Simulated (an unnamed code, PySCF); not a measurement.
Species: C$_{4}$H$_{5}$FO, charge 0, multiplicity 1. 
Geometry from a B3LYP-D3(BJ)/def2-TZVP (unnamed code) optimisation:
```
C
C 1 1.3303
F 2 1.3136 1 138.47
O 2 1.3630 3 119.13 1 -180.00
C 1 1.4797 2 139.49 3 0.00
H 5 1.0904 1 110.34 2 0.00
H 5 1.0939 6 107.69 1 122.30
H 5 1.0939 6 107.69 7 115.40
C 4 1.4931 2 84.48 3 180.00
H 9 1.0891 4 109.25 2 -118.60
H 9 1.0891 10 111.98 4 121.16
```

Dipole moments at this geometry, in debye (magnitudes).

| level | program | dipole (D) |
|---|---|---|
| BLYP/def2-TZVPD | unnamed code | 2.42 |
| revPBE/def2-TZVPD | unnamed code | 2.31 |
| r2SCAN/def2-TZVPD | PySCF | 2.44 |
| r2SCANh/def2-TZVPD | unnamed code | 2.50 |
| M06-2X/def2-TZVPD | PySCF | 2.68 |
| CCSD(T)/aug-cc-pVDZ | unnamed code | (withheld) |

What belongs in the gaps?


- CCSD(T)/aug-cc-pVDZ, dipole (D): 2.60
